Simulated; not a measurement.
Calculated with an electronic-structure code (gas phase, PBE0-D4/def2-TZVP geometries, no zero-point term in ΔE). CCSD(T)/CBS is the MP2 limit (def2-TZVPP, def2-QZVPP) plus CCSD(T) − MP2 in def2-TZVPP, frozen cores. Functionals use def2-TZVPP. B3LYP here is the variant with VWN-RPA as its local correlation; programs differ in this. Each species was taken in one conformer, which may not be the lowest.

`CN([SiH3])B[SiH3]` + `[SiH3]SS` → `[SiH3]SS[SiH3]` + `BN(C)[SiH3]`  (cleavage of the Si–B bond)

`CN([SiH3])B[SiH3]`:

Z-matrix (Å, degrees):
```
C
N 1 1.461
H 1 1.090 2 109.7
H 1 1.095 2 111.0 3 -120.0
H 1 1.095 2 111.0 3 120.0
Si 2 1.753 1 114.6 3 -179.4
B 2 1.397 1 121.4 3 0.6
H 6 1.487 2 109.2 1 -58.7
H 6 1.479 2 109.3 1 -179.7
H 6 1.487 2 109.2 1 59.3
Si 7 2.029 2 124.9 1 179.9
H 7 1.204 2 116.7 1 -0.1
H 11 1.493 7 112.6 2 -60.5
H 11 1.490 7 110.1 2 179.9
H 11 1.493 7 112.6 2 60.4
```

`[SiH3]SS`:

Cartesian coordinates in Å:
```
Si 0.252 -0.979 0.002
S 0.891 0.909 -0.786
S -0.885 1.922 -0.496
H -0.921 -1.480 -0.754
H -0.099 -0.838 1.438
H 1.407 -1.902 -0.155
H -0.644 2.368 0.751
```

`[SiH3]SS[SiH3]`:

Z-matrix (Å, degrees):
```
Si
S 1 2.143
H 1 1.483 2 110.1
H 1 1.483 2 110.1 3 -121.3
H 1 1.486 2 105.7 3 119.3
S 2 2.082 1 96.5 3 60.8
Si 6 2.143 2 96.5 1 96.3
H 7 1.483 6 110.1 2 60.9
H 7 1.483 6 110.1 2 -60.4
H 7 1.486 6 105.7 2 -179.8
```

`BN(C)[SiH3]`:

```xyz
12

B     0.517    1.550   -0.157
N     0.131    0.211   -0.085
C     0.720   -0.808   -0.946
Si   -1.085   -0.354    1.040
H     0.003    2.348    0.573
H     1.357    1.877   -0.949
H     1.461   -0.352   -1.603
H     1.212   -1.588   -0.356
H    -0.043   -1.290   -1.566
H    -2.198   -0.990    0.284
H    -1.582    0.788    1.838
H    -0.493   -1.394    1.925
```

| level | ΔE (kcal/mol) |
| --- | --- |
| B3LYP-D4 | -19.2 |
| ωB97X-V | -18.6 |
| SCS-MP2/def2-QZVPP | -21.3 |
| MP2/CBS(def2) | -22.2 |

(1) What does CCSD(T)/CBS give? (Best estimate.)

Largest T1 diagnostic among the species: 0.013.

Results:

(1) Computed: -19.6 kcal/mol. The listed levels differ from it by 0.4, 1.0, -1.7, -2.6 kcal/mol.

From PBE to PBE0 (25 % exact exchange), in def2-TZVPP and without D4, ΔE moves by −0.9 kcal/mol.

CCSD(T)/CBS has its own doubt, a few kJ/mol and more with outer-core shells, so smaller differences from it don't rank the levels.

Wall-clock times of runs on species here (7 to 15 atoms): PBE0-D4/def2-TZVPP single point (4 runs), 1.6 to 4.9 s each on 2 to 4 threads; B3LYP-D4/def2-TZVPP single point (4 runs), 2.6 to 8 s each on 2 to 4 threads; wB97X-V/def2-TZVPP single point (4 runs), 3.9 to 14 s each on 2 to 4 threads; PBE0-D4/def2-TZVP relaxation (4 runs), 13 to 52 s each on 2 to 4 threads; CCSD(T)/def2-TZVPP single point (4 runs), 28 s to 11 min each on 2 to 4 threads; PBE0-D4/def2-TZVP vibrational analysis (2 runs), 71 s to 3.8 min each on 2 threads. They ran on various AMD EPYC, Arm Neoverse and Intel Xeon processors (where recorded). Some hosts were shared, so the times are rough. The program was a development build.
